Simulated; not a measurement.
A set of 12 reactions (redistribution), with CCSD(T)/CBS values in kJ/mol:

| reaction | ΔE |
| --- | --- |
| `B[SiH](F)OC` + `C[O][InH2]` → `B[SiH2]F` + `C[O][InH][O]C` | 79.8 |
| `[CH3][Bi]([CH3])[CH3]` + `O[BH][AlH][F]` → `[CH3][Bi]([CH3])[F]` + `[CH3][AlH][BH]O` | 128.3 |
| `[CH3][Ge]([OH])([OH])[F]` + `ClB1C=C1` → `[OH][Ge]([OH])([F])[Cl]` + `CB1C=C1` | 10.0 |
| `[NH]=[Nb]([NH2])([OH])[F]` + `F[SiH2]C=S` → `[NH]=[Nb]([NH2])([F])[F]` + `O[SiH2]C=S` | 1.1 |
| `[BH2][Zn][OH]` + `BCCN` → `[NH2][Zn][OH]` + `BCCB` | -113.2 |
| `O[SiH](F)[TeH]` + `[SiH3]NBS` → `O[SiH](F)NBS` + `[SiH3][TeH]` | -28.0 |
| `[NH2][In]([SH])[O][SiH3]` + `COB(F)S` → `FB(S)O[SiH3]` + `C[O][In]([NH2])[SH]` | 27.8 |
| `[BH2][Zn][OH]` + `[SiH3][SiH2]CCl` → `[OH][Zn][CH2]Cl` + `B[SiH2][SiH3]` | 8.1 |
| `C[SiH2][Te]B(O)O` + `F[SiH3]` → `C[SiH2][TeH]` + `OB(O)[SiH2]F` | 71.3 |
| `C[O][SnH2][F]` + `CNBO` → `C[NH][SnH2][O]C` + `OBF` | 33.6 |
| `BBC[SiH3]` + `CO[SiH](C)F` → `BBO[SiH](C)F` + `CC[SiH3]` | -145.4 |
| `[SiH3][SnH2][SiH3]` + `C#C[SiH](F)F` → `[SiH3][SnH3]` + `F[SiH](F)C#C[SiH3]` | -0.4 |

Isolated molecules relaxed with PBE0-D4/def2-TZVP; ΔE leaves out vibrations. CCSD(T)/CBS adds triple-zeta CCSD(T) − MP2 to the extrapolated MP2 energy (def2 sets, frozen cores). This one scheme is used for every species. DFT in def2-TZVPP. B3LYP here is the variant with VWN-RPA as its local correlation; programs differ in this. Elements past krypton have def2 core potentials. For Bi, Ge, In, Nb, Sn, Te outer-core shells are correlated without core-valence functions, which leaves a few kJ/mol of doubt a bond. Scalar relativity is left out up to krypton. Each species was taken in one conformer, which may not be the lowest.

**Question.** Give the mean, mean absolute and largest difference (level minus CCSD(T)/CBS, kJ/mol) for: PBE-D4, B3LYP-D4, ωB97X-V, B2PLYP, PBE, PBE0, B3LYP, HF/def2-TZVPP, MP2/def2-TZVPP, SCS-MP2/def2-TZVPP, CCSD(T)/def2-TZVPP, MP2/def2-QZVPP, HF/CBS(def2), MP2/CBS(def2). (Best estimate.)

**Answer.** Computed: 
```tsv
level	mean	mean absolute	largest
PBE-D4	-2.6	7.5	-17.1
B3LYP-D4	0.6	6.2	19.3
ωB97X-V	-0.2	6.0	13.3
B2PLYP	0.1	3.6	9.5
PBE	-2.8	7.9	-19.4
PBE0	-1.3	5.5	-12.2
B3LYP	0.3	7.4	23.5
HF/def2-TZVPP	4.3	12.3	63.6
MP2/def2-TZVPP	0.2	6.1	-18.2
SCS-MP2/def2-TZVPP	0.8	4.2	11.6
CCSD(T)/def2-TZVPP	-0.1	3.0	8.5
MP2/def2-QZVPP	0.1	5.1	-21.0
HF/CBS(def2)	3.9	12.2	60.4
MP2/CBS(def2)	0.2	4.8	-21.4
```

The largest T1 diagnostic in the set is 0.020, for `[NH]=[Nb]([NH2])([OH])[F]` (customary mark 0.02).

CCSD(T)/CBS is a level of theory with its own doubt, and the functionals carry their triple-zeta basis error, so these figures describe this set and don't rank the functionals.

Wall-clock times of runs on species here (5 to 14 atoms): PBE-D4/def2-TZVPP single point (47 runs), 0.65 to 10 s each on 2 to 4 threads, plus one NVIDIA H100 GPU for 2 of the runs; wB97X-V/def2-TZVPP single point (47 runs), 2 to 33 s each on 2 to 4 threads, plus one NVIDIA H100 GPU for 2 of the runs; CCSD(T)/def2-QZVPP single point (3 runs), 13 to 80 s each on 2 threads, plus one NVIDIA H100 GPU for one of the runs; PBE0-D4/def2-TZVP vibrational analysis (41 runs), 7.5 s to 6.7 min each on 2 to 4 threads. They ran on various AMD EPYC, Arm Neoverse and Intel Xeon processors (where recorded). Some hosts and some GPUs were shared, and the program was a development build.
